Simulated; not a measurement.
Consider the ligand exchange at the Si–C bond: `[SiH3]C[SiH2][TeH]` + `CB1CN1` → `CB1CN1[SiH3]` + `C[SiH2][TeH]`.

Calculated with an electronic-structure code (gas phase, PBE0-D4/def2-TZVP geometries, no zero-point term in ΔE). CCSD(T)/CBS adds triple-zeta CCSD(T) − MP2 to the extrapolated MP2 energy (def2 sets, frozen cores). Functionals use def2-TZVPP. Elements past krypton have def2 core potentials. For Te outer-core shells are correlated without core-valence functions, which leaves a few kJ/mol of doubt a bond. Each species was taken in one conformer, which may not be the lowest.

```
        level  ΔE (kcal/mol)
       r2SCAN          -17.0
MP2/CBS(def2)          -16.8
```

(1) What does CCSD(T)/CBS give? (An estimate is asked.)

Largest T1 diagnostic among the species: 0.012.

## Answers

(1) Computed: -16.5 kcal/mol. The listed levels differ from it by -0.5, -0.3 kcal/mol.

The D4 term adds +1.3 kcal/mol with B3LYP and +0.7 kcal/mol with PBE0; it sums over pairs of atoms, weighted by their polarisabilities, and B3LYP, whose exchange is more repulsive, gets the larger term. In def2-TZVPP, CCSD(T) changes the Hartree–Fock value by +5.0 kcal/mol (the triples alone add +0.6 kcal/mol) and MP2 changes it by +4.7 kcal/mol.

B3LYP here is the variant with VWN-RPA as its local correlation; programs differ in this.

CCSD(T)/CBS has its own doubt, a few kJ/mol and more with outer-core shells, so smaller differences from it don't rank the levels.

Wall-clock times of runs on species here (9 to 13 atoms): PBE0-D4/def2-TZVPP single point (4 runs), 2.4 to 8.5 s each on 2 to 4 threads; PBE0-D4/def2-TZVP vibrational analysis (2 runs), 2 to 2.1 min each on 2 threads. They ran on various AMD EPYC, Arm Neoverse and Intel Xeon processors (where recorded). Some hosts were shared, so the times are rough. The program was a development build.
